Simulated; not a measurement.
Neutral hydrogen, configuration 1s1.

All-electron calculation, non-relativistic Kohn-Sham, PW91, spin-polarised, spherical densities, point nucleus; open shells are filled with parallel spins first. Program: a radial shooting solver on a logarithmic mesh with Libxc functionals.

Energy parts (Ry):
part                    energy
total                 -1.00311
kinetic                0.99271
electron-nucleus      -1.99138
Hartree                0.61456
exchange-correlation  -0.61900

Orbitals (lengths in bohr, moments of r in powers of bohr):
| orbital | occ. | eigenvalue (Ry) | <r^2> | <r^4> |
|---|---|---|---|---|
| 1s up | 1 | -0.56248 | 3.234 | 28.45 |

The highest occupied level is 1s up at -7.653 eV. The spin density at the nucleus is 0.3308 e/bohr^3 (1s 0.3308), a Fermi contact field of 17.3 T. Spin moment in Bohr magnetons: 1.

Time and hardware: the run behind this took 0.04 s of wall time on one thread (processor not recorded).
